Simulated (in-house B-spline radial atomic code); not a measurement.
Rf VIII (Rf7+): [Ne] 3s1 3p6 (3d3/2)4 (3d5/2)5 4s2 4p6 4d10 4f14 5s2 5p6 5d10 5f13 6s2 6p6 (with a hole in an inner shell)

Computed with a B-spline radial code for spherical atoms: Dirac-Hartree-Fock, average of the jj configuration, Fermi nucleus of rms radius 5.95324 fm.

Effective charges: Z_r = [3n² - l(l+1)]/(2<r>) from the radius, Z_e = n√(-2ε) from the energy, and Slater's rules. Values are occupation-weighted means over j. An effective charge above Z reflects the relativistic contraction of the inner shells.

```csv
shell,electrons,ε (eV),<r> (bohr),Z_r,Z_e,Slater
1s,2,-158490,0.01124,133.40,107.93,103.70
2s,2,-31597,0.04623,129.79,96.38,99.85
2p,6,-25814,0.0446,112.10,87.12,99.85
3s,1,-8573.6,0.121,111.53,75.31,93.10
3p,6,-6937.3,0.1265,98.80,67.74,93.10
3d,9,-5510.4,0.1178,89.12,60.37,84.20
4s,2,-2491,0.2581,93.00,54.12,77.95
4p,6,-1947.9,0.2797,82.24,47.86,77.95
4d,10,-1395.8,0.2901,72.40,40.51,66.85
4f,14,-906.46,0.2762,65.18,32.65,55.45
5s,2,-692.94,0.5197,72.15,35.68,48.35
5p,6,-509.3,0.5826,62.65,30.59,48.35
5d,10,-310.96,0.6669,51.73,23.90,34.85
6s,2,-188.89,1.092,49.47,22.36,17.20
6p,6,-135.28,1.289,41.12,18.92,17.20
5f,13,-134.81,0.8229,38.28,15.74,23.80
```

The least bound orbital is 6p3/2 at -125.8 eV, and it is also the most diffuse (<r> = 1.351 bohr). The part-filled 3s shell lies below the filled 6p shell in orbital energy.

For the 1s electron the small component carries 17.1 % of the norm, the zero-frequency Breit interaction raises the level by 789.9 eV, self-energy by 590.2 eV, and vacuum polarisation lowers it by 179.7 eV.

The run behind this took 1.6 s (wall time) on one thread (processor not recorded).
